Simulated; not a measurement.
An input meant for Fe(1,2-C2B9H11)(CO)3 (C₅H₁₁B₉FeO₃) (charge 0, singlet).

```yaml
crystal:
  periodic: [false, false, false]
  atoms:
    - {symbol: Fe, position_ang: [-0.001262, 0.058590, -1.646426]}
    - {symbol: C, position_ang: [-0.621914, 1.256599, -0.007713]}
    - {symbol: B, position_ang: [1.362508, -0.656876, -0.145779]}
    - {symbol: B, position_ang: [0.015910, -0.043829, 2.342407]}
    - {symbol: B, position_ang: [1.500482, 0.242331, 1.395956]}
    - {symbol: B, position_ang: [0.247218, 1.484644, 1.456116]}
    - {symbol: B, position_ang: [-1.063961, -1.079292, 1.368133]}
    - {symbol: C, position_ang: [0.975590, 1.009117, -0.023973]}
    - {symbol: B, position_ang: [-1.328383, 0.687057, 1.427196]}
    - {symbol: B, position_ang: [-0.238480, -1.528041, -0.151909]}
    - {symbol: B, position_ang: [-1.505246, -0.199342, -0.115095]}
    - {symbol: B, position_ang: [0.705490, -1.357969, 1.355910]}
    - {symbol: H, position_ang: [-0.998906, 2.215145, -0.386820]}
    - {symbol: H, position_ang: [2.451685, -1.001380, -0.539282]}
    - {symbol: H, position_ang: [0.027771, -0.045540, 3.550233]}
    - {symbol: H, position_ang: [2.600043, 0.504480, 1.815984]}
    - {symbol: H, position_ang: [0.428337, 2.614902, 1.830416]}
    - {symbol: H, position_ang: [-1.850388, -1.839050, 1.882920]}
    - {symbol: H, position_ang: [1.618390, 1.806552, -0.418633]}
    - {symbol: H, position_ang: [-2.285089, 1.274297, 1.867679]}
    - {symbol: H, position_ang: [-0.415245, -2.631794, -0.615245]}
    - {symbol: H, position_ang: [-2.647371, -0.189081, -0.509224]}
    - {symbol: H, position_ang: [1.230906, -2.322459, 1.860129]}
    - {symbol: C, position_ang: [1.232067, -0.795572, -2.588033]}
    - {symbol: O, position_ang: [1.989845, -1.365186, -3.249666]}
    - {symbol: C, position_ang: [0.027659, 1.480448, -2.733236]}
    - {symbol: O, position_ang: [0.046787, 2.408911, -3.424183]}
    - {symbol: C, position_ang: [-1.335551, -0.724961, -2.502419]}
    - {symbol: O, position_ang: [-2.168891, -1.262710, -3.095433]}
basis:
  gaussian: {orbitals: ANO-RCC-VTZP, fitting: {mean_field: def2-universal-jkfit}}
magnetization: {spin_polarized: true, initial_magnetization: 3}
hamiltonian: {xc: {name: PBEsol}, dispersion: d4}
output: {forces: true}
```

```sh
$ dft run in.yaml --threads 2 --pin off --events-out ev --progress --plain --max-ram 22528MiB --backend cuda --devices 0, --max-vram 18GiB
```

Shortened log:

```
Error: a molecule whose nuclei and cores have a total charge of 136 cannot have a net charge of 0 together with 3 unpaired electrons
```

(1) What is wrong with this run?

## Answers

(1) The number of unpaired electrons doesn't fit the electron count. The program refused the input.

Timing: the run behind this (29 atoms in its input) lasted 0.05 s of wall time on one NVIDIA H100 GPU, with 2 threads of AMD EPYC 7R13. The host and GPU were shared, and the program was a development build.
